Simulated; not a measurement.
Reactions of C2H7AlClN, SMILES `C[NH][Al]([CH3])[Cl]`.

Program: an electronic-structure code. Geometries: PBE0-D4/def2-TZVP. ΔE: electronic, gas phase. CCSD(T)/CBS is the MP2 limit (def2-TZVPP, def2-QZVPP) plus CCSD(T) − MP2 in def2-TZVPP, frozen cores. This one scheme is used for every species. Functionals use def2-TZVPP. Triplets are unrestricted, without spin–orbit coupling. For Br outer-core shells are correlated without core-valence functions, which leaves a few kJ/mol of doubt a bond. Scalar relativity is left out up to krypton. One conformer a species, not always the lowest.

```
                                                                                  reaction  PBE0-D4 (kJ/mol)  r2SCAN-D4 (kJ/mol)  ωB97M-V (kJ/mol)  HF/CBS(def2) (kJ/mol)  CCSD(T)/CBS(def2) (kJ/mol)
                                      `C[NH][Al]([CH3])[Cl]` + H₂ → `C[NH][AlH][Cl]` + CH₄               -23                 -20               -22                    -46                         -22
                  `C[NH][Al]([CH3])[Cl]` + `O[SiH3]` → `[CH3][Al]([Cl])[O][SiH3]` + CH₃NH₂               -66                 -69               -68                    -85                         -69
                                   `C[NH][Al]([CH3])[Cl]` + H₂ → `[CH3][AlH][Cl]` + CH₃NH₂                74                  83                77                     56                          80
                             `C[NH][Al]([CH3])[Cl]` → `[CH2]` (triplet) + `C[NH][AlH][Cl]`               479                 462               485                    328                         481
                             `C[NH][Al]([CH3])[Cl]` + HBr → `[CH3][Al]([Cl])[Br]` + CH₃NH₂               -73                 -70               -69                    -81                         -71
                            `C[NH][Al]([CH3])[Cl]` + `C#C` → `C#[C][Al]([CH3])[NH]C` + HCl               104                 105               106                    113                         105
                             `C[NH][Al]([CH3])[Cl]` + HCl → `[CH3][Al]([Cl])[Cl]` + CH₃NH₂               -72                 -72               -71                    -82                         -70
`C[NH][Al]([CH3])[Cl]` + `O[SiH2]N[SiH2]Cl` → `CO[SiH2]N[SiH2]Cl` + `[CH3][Al]([NH2])[Cl]`                11                   8                 8                      5                          10
                       `C[NH][Al]([CH3])[Cl]` → `[CH2]` (triplet) + `[CH3][Al]([NH2])[Cl]`               391                 369               394                    248                         391
      `C[NH][Al]([CH3])[Cl]` + `O[SiH]([SiH3])Cl` → `CO[SiH]([SiH3])Cl` + `C[NH][AlH][Cl]`                97                  99                97                     81                          98
```

Largest T1 diagnostic: 0.013, for `C#C`.

Wall-clock times of runs on species here (2 to 14 atoms): PBE0-D4/def2-TZVPP single point (20 runs), 0.05 to 6.5 s each on 2 to 4 threads, plus one NVIDIA H100 GPU for one of the runs; B97M-V/def2-TZVPP single point (17 runs), 0.15 to 22 s each on 2 to 4 threads; CCSD(T)/def2-QZVPP single point (6 runs), 0.15 to 10 s each on 2 threads; PBE0-D4/def2-TZVP relaxation (20 runs), 0.15 s to 2.9 min each on 2 to 4 threads, plus one NVIDIA H100 GPU for one of the runs; CCSD(T)/def2-TZVPP single point (20 runs), 0.1 s to 21 min each on 2 to 4 threads, plus one NVIDIA H100 GPU for one of the runs; PBE0-D4/def2-TZVP vibrational analysis (17 runs), 0.15 s to 4.2 min each on 2 to 4 threads. They ran on various AMD EPYC, Arm Neoverse and Intel Xeon processors (where recorded). Some hosts and some GPUs were shared, and the program was a development build.
